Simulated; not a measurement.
Basis sets compared for Mo(CH)Cl3 (CHCl₃Mo). Total charge 0; singlet. Geometry PBE0-D4/def2-SVP. The program on 4 threads of Arm Neoverse V2 on a shared host; times are rough, and most runs start from earlier orbitals.

```xyz
6

Mo    0.097    0.202    0.428
C    -0.244   -0.509   -1.076
H    -0.464   -0.967   -2.046
Cl    2.279    0.760    0.270
Cl   -0.349   -1.444    1.907
Cl   -1.319    1.958    0.518
```

In the def2 sets Mo takes a core potential; there is no spin–orbit coupling. The restricted singlet is unstable towards broken spin symmetry in Hartree–Fock (as tested in another run); at PBE-D4/def2-SVP, PBE-D4/def2-TZVPD, r2SCAN-D4/def2-TZVP, r2SCAN-D4/def2-TZVPD and others this wasn't settled.

Binding counts from free atoms (Mo septet, C triplet, H doublet, Cl doublet) in the same basis, without a counterpoise term.

| level | functions | energy (Eh) | HOMO (eV) | LUMO (eV) | binding per atom (eV) | wall time |
| --- | --- | --- | --- | --- | --- | --- |
| PBE-D4/def2-SVP | 104 | -1486.5907 | -6.75 | -4.12 | 3.85 | 0.95 s |
| PBE-D4/def2-TZVP | 188 | -1487.1356 | -6.83 | -4.20 | 3.81 | 1.6 s |
| r2SCAN-D4/def2-TZVP (with forces) | 188 | -1487.6310 | -7.12 | -4.20 | 3.60 | 4.6 s |
| PBE0-D4/def2-SVP | 104 | -1486.6419 | -8.11 | -3.41 | 3.55 | 1.4 s |
| PBE0-D4/def2-TZVP | 188 | -1487.1827 | -8.12 | -3.45 | 3.54 | 2.7 s |

Task: Estimate the rows for PBE-D4/def2-TZVPD, r2SCAN-D4/def2-TZVPD, PBE0-D4/def2-TZVPD.

Result: 
```json
{"level": "PBE-D4/def2-TZVPD", "functions": "224", "energy (Eh)": "-1487.1376", "HOMO (eV)": "-6.87", "LUMO (eV)": "-4.25", "binding per atom (eV)": "3.81", "wall time": "2.5 s"}
{"level": "r2SCAN-D4/def2-TZVPD", "functions": "224", "energy (Eh)": "-1487.6325", "HOMO (eV)": "-7.13", "LUMO (eV)": "-4.21", "binding per atom (eV)": "3.60", "wall time": "5.5 s"}
{"level": "PBE0-D4/def2-TZVPD", "functions": "224", "energy (Eh)": "-1487.1844", "HOMO (eV)": "-8.14", "LUMO (eV)": "-3.47", "binding per atom (eV)": "3.54", "wall time": "3.7 s"}
```
